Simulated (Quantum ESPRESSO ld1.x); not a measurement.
The run below uses ld1.x (Quantum ESPRESSO 7.5).

```
 &input
    atom='Cf',
    iswitch=1,
    rel=1,
    dft='REVPBE',
    config='[Kr] 4d10 4f14 5s2 5p1',
    verbosity='high',
    prefix='ld1',
    max_out_wfc=37,
    file_charge='ld1.rho',
 /
```

Output:

```
     Program LD1 v.7.5 starts

     --------------------------- All-electron run ----------------------------

     scalar relativistic calculation

     atomic number is 98.00
     dft =REVPBE   lsd =0 sic =0 latt =0  beta=0.20 tr2=1.0E-14
     Exchange-correlation= REVPBE
                           (   1   4   4   4   0   0   0)
     mesh =2149 r(mesh) =  99.38811 a.u. xmin = -8.00 dx = 0.00800
     1 Ry =  13.60569312 eV, c = 137.03599908

     n l     nl                  e(Ry)          e(Ha)          e(eV)
     1 0     1S 1( 2.00)  -10067.765982211   -5033.882991105-136978.9343881
     2 0     2S 1( 2.00)   -1996.121423209    -998.060711604 -27158.6155204
     2 1     2P 1( 6.00)   -1631.156235523    -815.578117761 -22193.0111762
     3 0     3S 1( 2.00)    -573.452466224    -286.726233112  -7802.2182761
     3 1     3P 1( 6.00)    -473.614922400    -236.807461200  -6443.8592926
     4 0     4S 1( 2.00)    -207.971150173    -103.985575087  -2829.5916477
     4 1     4P 1( 6.00)    -175.071458597     -87.535729298  -2381.9685403
     3 2     3D 1(10.00)    -396.400951185    -198.200475593  -5393.3096955
     4 2     4D 1(10.00)    -145.375417124     -72.687708562  -1977.9333130
     4 3     4F 1(14.00)    -115.306127798     -57.653063899  -1568.8197900
     5 0     5S 1( 2.00)    -100.720252356     -50.360126178  -1370.3688448
     5 1     5P 1( 1.00)     -88.433094278     -44.216547139  -1203.1935427

     final scf error:  9.2E-15 reached in  26 iterations

     Etot =  -64728.840225 Ry,  -32364.420112 Ha, -880680.736307 eV

     Ekin =   78859.089494 Ry,   39429.544747 Ha, 1072932.571613 eV
     Encl = -160950.525645 Ry,  -80475.262822 Ha,-2189843.459907 eV
     Eh   =   18335.102764 Ry,    9167.551382 Ha,  249461.781587 eV
     Exc  =    -972.506838 Ry,    -486.253419 Ha,  -13231.629600 eV

     normalization and overlap integrals

     s(1S/1S) =  1.000000  <r> =   0.0124  <r2> =    0.0002  r(max) =   0.0072
     s(1S/2S) = -0.063846
     s(1S/3S) = -0.027779
     s(1S/4S) = -0.014350
     s(1S/5S) = -0.008141
     s(2S/2S) =  1.000000  <r> =   0.0519  <r2> =    0.0032  r(max) =   0.0438
     s(2S/3S) = -0.018557
     s(2S/4S) = -0.009101
     s(2S/5S) = -0.005094
     s(2P/2P) =  1.000000  <r> =   0.0493  <r2> =    0.0030  r(max) =   0.0382
     s(2P/3P) = -0.013656
     s(2P/4P) = -0.006432
     s(2P/5P) = -0.003617
     s(3S/3S) =  1.000000  <r> =   0.1339  <r2> =    0.0206  r(max) =   0.1238
     s(3S/4S) = -0.006822
     s(3S/5S) = -0.003650
     s(3P/3P) =  1.000000  <r> =   0.1397  <r2> =    0.0227  r(max) =   0.1289
     s(3P/4P) = -0.005536
     s(3P/5P) = -0.002971
     s(4S/4S) =  1.000000  <r> =   0.2860  <r2> =    0.0922  r(max) =   0.2734
     s(4S/5S) = -0.002730
     s(4P/4P) =  1.000000  <r> =   0.3098  <r2> =    0.1088  r(max) =   0.2961
     s(4P/5P) = -0.002288
     s(3D/3D) =  1.000000  <r> =   0.1275  <r2> =    0.0190  r(max) =   0.1055
     s(3D/4D) = -0.004090
     s(4D/4D) =  1.000000  <r> =   0.3178  <r2> =    0.1158  r(max) =   0.2961
     s(4F/4F) =  1.000000  <r> =   0.3040  <r2> =    0.1064  r(max) =   0.2523
     s(5S/5S) =  1.000000  <r> =   0.5433  <r2> =    0.3288  r(max) =   0.5396
     s(5P/5P) =  1.000000  <r> =   0.5912  <r2> =    0.3904  r(max) =   0.5892

     ------------------------ End of All-electron run ------------------------
```

Run on one thread of a shared host, so times are rough (Intel(R) Xeon(R) Processor @ 2.60GHz): 0.75 s of CPU time, 0.77 s wall, 26 iterations on 2149 mesh points.
